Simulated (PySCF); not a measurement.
Isomers of C8H11N. Computed with PySCF, PBE0-D3(BJ)/def2-SVP geometry optimisation, gas phase. One conformer each; no zero-point energy, no entropy. No frequencies were run at this level. Point groups hold within 0.08 Å.

Question: Order them by energy at this level, lowest first, and give relative energies in kcal/mol.
A. `[CH3:1][NH:2][CH2:3][c:4]1[cH:5][cH:6][cH:7][cH:8][cH:9]1` with C1–N2–C3–C4 -177°, N2–C3–C4–C5 33°
B. `[CH3:1][NH:2][c:3]1[cH:4][cH:5][c:6]([CH3:7])[cH:8][cH:9]1` with C1–N2–C3–C4 -170° (N-methyl-p-toluidine)
C. `[CH3:1][CH2:2][CH2:3][c:4]1[cH:5][cH:6][n:7][cH:8][cH:9]1` with C1–C2–C3–C4 180°, C2–C3–C4–C5 89° (4-propylpyridine)
D. `[CH3:1][c:2]1[cH:3][cH:4][c:5]([CH2:6][NH2:7])[cH:8][cH:9]1` with C4–C5–C6–N7 -88°, C5–C6–N7–H -57° and 58°
E. `[CH3:1][CH2:2][NH:3][c:4]1[cH:5][cH:6][cH:7][cH:8][cH:9]1` with C1–C2–N3–C4 -178°, C2–N3–C4–C5 -12°
F. `[CH3:1][NH:2][c:3]1[cH:4][cH:5][cH:6][cH:7][c:8]1[CH3:9]` with C1–N2–C3–C4 -9°
G. `[CH3:1][CH2:2][CH2:3][c:4]1[cH:5][cH:6][cH:7][n:8][cH:9]1` with C1–C2–C3–C4 180°, C2–C3–C4–C5 87°

Answer: F (0.0), B (1.0), E (1.4), C (2.9), D (3.0), G (3.3), A (9.6).

Neighbours under 2.5 kcal/mol apart (CNc1ccccc1C and CNc1ccc(C)cc1; CNc1ccc(C)cc1 and CCNc1ccccc1; CCNc1ccccc1 and CCCc1ccncc1; CCCc1ccncc1 and Cc1ccc(CN)cc1; others) can change places with a better method, another conformer or zero-point energy.

```
       SMILES      E (Eh)  E rel (kcal/mol)  dipole (D)  point group       A, B, C (MHz)
  CNc1ccccc1C  -365.54990               0.0        2.13            –   2468, 1514, 950.5
CNc1ccc(C)cc1  -365.54831               1.0        1.68            –  4737, 964.1, 810.0
  CCNc1ccccc1  -365.54770               1.4        2.11      near Cs  4828, 888.9, 758.6
  CCCc1ccncc1  -365.54533               2.9        2.76           Cs  4563, 854.4, 770.4
Cc1ccc(CN)cc1  -365.54505               3.0        1.61           Cs  4411, 936.9, 830.2
  CCCc1cccnc1  -365.54458               3.3        2.43           C1  4473, 865.2, 776.2
  CNCc1ccccc1  -365.53458               9.6        1.03           C1  4679, 885.1, 763.0
```

As an exercise, what shares would exp(−E/RT) give at 2000 K from these electronic energies alone (no entropy, no degeneracies)?

RT = 3.974 kcal/mol: CNc1ccccc1C 25.3 %, CNc1ccc(C)cc1 19.7 %, CCNc1ccccc1 17.9 %, CCCc1ccncc1 12.3 %, Cc1ccc(CN)cc1 11.8 %, CCCc1cccnc1 10.9 %, CNCc1ccccc1 2.2 %.

Cost: 7 timed runs behind this (PBE0-D3(BJ)/def2-SVP geometry optimisation; inputs of 20 atoms) took 58 s to 2.9 min of wall time each (median 1.7 min), on one thread (processor not recorded).
